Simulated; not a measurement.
Initial-state core-level shifts of neutral neptunium when its valence configuration changes from [Rn] 5f4 6d1 7s2. Calculated with a radial shooting solver on a logarithmic mesh with Libxc functionals: Dirac Kohn-Sham, PBE, spin-unpolarised, spherical densities, finite nucleus; open shells fill j = l - 1/2 first; Fermi nuclear charge, rms radius 5.7436 fm. Shifts are changes of the shell-averaged eigenvalues in eV (positive: less bound); the change of the density at the nucleus, which sets a Mossbauer isomer shift, is in e/bohr^3, on a base of 6.755e+06.

valence                  3d      5s      5p      6p  density at nucleus
5f5 7s2              +4.220  +4.153  +4.070  +2.046              -120.6
5f5 7s1 7p1          +3.220  +3.148  +3.061  +0.980              -246.3
5f4 6d1 7p2          -1.984  -1.990  -1.990  -1.991              -293.1
5f4 6d1 7s1 7p1      -1.028  -1.031  -1.031  -1.035              -139.6
5f4 7s2 7p1          -2.208  -2.202  -2.210  -2.138               +60.9
5f5 6d1 7s1          +4.779  +4.719  +4.646  +2.691              -269.0
5f3.5 6d1 7s2 7p0.5  -3.531  -3.461  -3.407  -2.139              +100.1
5f3 6d2 7s2          -4.918  -4.762  -4.640  -2.097              +141.2
5f3.5 6d1.5 7s2      -2.390  -2.324  -2.267  -1.050               +68.7

Run times: 10 timed runs behind this took 0.19 to 0.39 s of wall time each (median 0.2 s), on one thread (processor not recorded).
